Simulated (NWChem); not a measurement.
|  | SMILES | formula | geometry optimised at |
|---|---|---|---|
| A | FB1C=CCO1 | C3H4BFO | B3LYP/6-31G* (spherical d) |
| B | [BeH][SH] | BeH2S | PBE0/def2-SVP |
| C | N[SiH2][Si@H](F)Cl | Si2NH5ClF | B3LYP/6-31G* (spherical d) |
| D | [Cl][Mg][Cl] | MgCl2 | PBE0/def2-SVP |

**Question.** Rank by static isotropic polarisability, lowest first, as NWChem gives it at Hartree-Fock/6-31+G*. Flexible species stand in one conformer each, which need not be the lowest.

**Answer.** B (31.0 bohr³), D (35.0 bohr³), A (43.9 bohr³), C (62.6 bohr³)
